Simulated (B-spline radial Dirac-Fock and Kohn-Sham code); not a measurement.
Diagram lines of Th³⁰⁺

System: Th³⁰⁺, configuration 1s2 2s2 2p6 3s2 3p6 3d10 4s2 4p6 4d10 4f14.

The computed values come from a radial finite-basis atomic code: Dirac-Fock ΔSCF + Breit + QED. A line energy is the difference of two single-hole energies; the list is a selection of electric-dipole transitions between resolved j subshells. Correlation energy is missing from these numbers.

| line | energy (keV) | wavelength (Å) |
| --- | --- | --- |
| K-N3 | 108.760 | 0.11400 |
| K-N2 | 108.550 | 0.11422 |
| K-M3 | 105.641 | 0.11736 |
| K-M2 | 104.854 | 0.11825 |
| K-L3 | 93.364 | 0.13280 |
| K-L2 | 89.968 | 0.13781 |
| L1-N3 | 19.572 | 0.63347 |
| L1-N2 | 19.363 | 0.64032 |
| L2-N4 | 19.045 | 0.65100 |
| L2-N1 | 18.425 | 0.67293 |
| L1-M3 | 16.454 | 0.75352 |
| L2-M4 | 16.229 | 0.76399 |
| L3-N5 | 15.688 | 0.79031 |
| L1-M2 | 15.666 | 0.79140 |
| L3-N4 | 15.649 | 0.79230 |
| L3-N1 | 15.028 | 0.82502 |
| L2-M1 | 14.535 | 0.85303 |
| L3-M5 | 12.992 | 0.95433 |
| L3-M4 | 12.832 | 0.96621 |
| L3-M1 | 11.138 | 1.1132 |
| M1-N3 | 4.2572 | 2.9124 |
| M2-N4 | 4.1594 | 2.9808 |
| M1-N2 | 4.0477 | 3.0630 |
| M2-N1 | 3.5387 | 3.5036 |
| M3-N5 | 3.4111 | 3.6347 |
| M3-N4 | 3.3717 | 3.6772 |
| M4-N6 | 3.1891 | 3.8877 |
| M5-N7 | 3.0393 | 4.0794 |
| M5-N6 | 3.0293 | 4.0928 |
| M3-N1 | 2.7511 | 4.5068 |
